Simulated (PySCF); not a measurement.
Cartesian coordinates in Å; atom numbers follow the order of the lines, from 1:
```xyz
14

O    -2.931    0.972    0.309
N    -2.348   -0.068    0.091
O    -2.886   -1.141   -0.081
C    -0.908   -0.026    0.033
C    -0.251    1.184    0.228
C     1.127    1.224    0.173
C     1.836    0.053   -0.074
Cl    3.552    0.104   -0.142
C     1.179   -1.157   -0.268
C    -0.200   -1.197   -0.215
H    -0.830    2.074    0.419
H     1.654    2.153    0.322
H     1.745   -2.055   -0.457
H    -0.740   -2.120   -0.361
```

Calculated, not measured (PySCF): NMR shieldings at PBE0/pcSseg-1/GIAO, GFN2-xTB structure. Averaged over atoms made equivalent by symmetry, fast rotation or ring inversion, single conformer, in vacuum, no relativistic terms.

References, each an isolated molecule treated in the same way: $^{13}$C (σref 186.93), $^{1}$H (σref 31.72) against TMS; $^{17}$O (σref 336.08) vs H2O; NH3 for $^{15}$N (σref 267.73); $^{35}$Cl (σref 949.78) against HCl.

| atoms | nucleus | count | δ (ppm) |
| --- | --- | --- | --- |
| Cl8 | $^{35}$Cl | 1 | 263 |
| O1/O3 | $^{17}$O | 2 | 623.0 |
| H11/H14 | $^{1}$H | 2 | 8.71 |
| C4 | $^{13}$C | 1 | 149.3 |
| C7 | $^{13}$C | 1 | ? |
| C6/C9 | $^{13}$C | 2 | 135.2 |
| C5/C10 | $^{13}$C | 2 | ? |
| H12/H13 | $^{1}$H | 2 | ? |
| N2 | $^{15}$N | 1 | 392.7 |

Fill in the missing shifts.

## Answers


- C7: 154.6 ppm, aromatic carbon bearing chlorine
- C5/C10: 133.2 ppm, aromatic CH; the aromatic region
- H12/H13: 7.75 ppm, hydrogen on an aromatic CH; aromatic region

Carbons that carry Cl, above all several Cl atoms, come out too deshielded, partly because spin–orbit coupling is missing. Shifts are as computed. Against solution values, carbons near 30 ppm lie about +3 ppm off and those near 130 ppm about +5 ppm; carbons on Cl a further +6 ppm. Of 1211 compounds with measured shifts, 218 miss one by over three times the rms of a fit or turn the order of signals round; such compounds aren't used in these exercises. Unscaled 17O shifts of doubly bonded oxygen tend to come out too high, by tens of ppm or more. Experimental scales use liquid or dissolved standards, which lie at an offset from isolated NH3 (liquid NH3: subtract about 20 ppm) and H2O (liquid H2O: subtract about 36 ppm). Unscaled 15N shifts of sp2 nitrogen come out 20 to 40 ppm too high even then.

The PBE0/pcSseg-1 NMR shielding run behind this (14 atoms in its input) took 52 s of wall time on one thread of Intel Xeon Platinum 8375C, with a peak memory of 0.84 GiB. The host was shared, so the time is rough.
